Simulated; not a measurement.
Results of a calculation; reference values are marked as such.
Species: the holmium ion Ho37+. Configuration: [Ar] 3d10 4p2 (not the ground configuration). Code: a radial shooting solver on a logarithmic mesh with Libxc functionals. Model: Dirac Kohn-Sham, OLYP, spin-unpolarised, spherical densities, finite nucleus; open shells fill j = l - 1/2 first; Fermi nuclear charge, rms radius 5.2022 fm.

Unscreened Slater integrals over Kohn-Sham orbitals (cm^-1). Large and small components are both included. Empty in this configuration: 4p3/2.

F0(4p1/2,4p1/2): 436170
F0(4p1/2,3d5/2): 549140
G3(4p1/2,3d5/2): 53500
F0(4p1/2,3d3/2): 551220
G1(4p1/2,3d3/2): 52873
F0(4p1/2,3p3/2): 538390
G2(4p1/2,3p3/2): 55281
F0(4p1/2,4p3/2): 427260
G2(4p1/2,4p3/2): 218920
F0(3d5/2,3d5/2): 976580
F2(3d5/2,3d5/2): 499290
F4(3d5/2,3d5/2): 321600
F0(3d5/2,3d3/2): 985930
F2(3d5/2,3d3/2): 502340
G2(3d5/2,3d3/2): 495290
G4(3d5/2,3d3/2): 318910
F0(3d5/2,3p3/2): 908410
F2(3d5/2,3p3/2): 436130
G1(3d5/2,3p3/2): 470670
G3(3d5/2,3p3/2): 312200
F0(3d5/2,4p3/2): 531610
F2(3d5/2,4p3/2): 153800
G1(3d5/2,4p3/2): 49848
G3(3d5/2,4p3/2): 50478
F0(3d3/2,3d3/2): 995660
F2(3d3/2,3d3/2): 505820
F0(3d3/2,3p3/2): 915680
F2(3d3/2,3p3/2): 435230
G1(3d3/2,3p3/2): 464160
G3(3d3/2,3p3/2): 307870
F0(3d3/2,4p3/2): 533550
F2(3d3/2,4p3/2): 151880
G1(3d3/2,4p3/2): 49733
G3(3d3/2,4p3/2): 49839
F0(3p3/2,3p3/2): 868050
F2(3p3/2,3p3/2): 434960
F0(3p3/2,4p3/2): 521540
F2(3p3/2,4p3/2): 165050
G0(3p3/2,4p3/2): 45225
G2(3p3/2,4p3/2): 54044
F0(4p3/2,4p3/2): 419130
F2(4p3/2,4p3/2): 217630

Cost: the calculation behind this took 0.11 s (wall time) on one thread (processor not recorded).
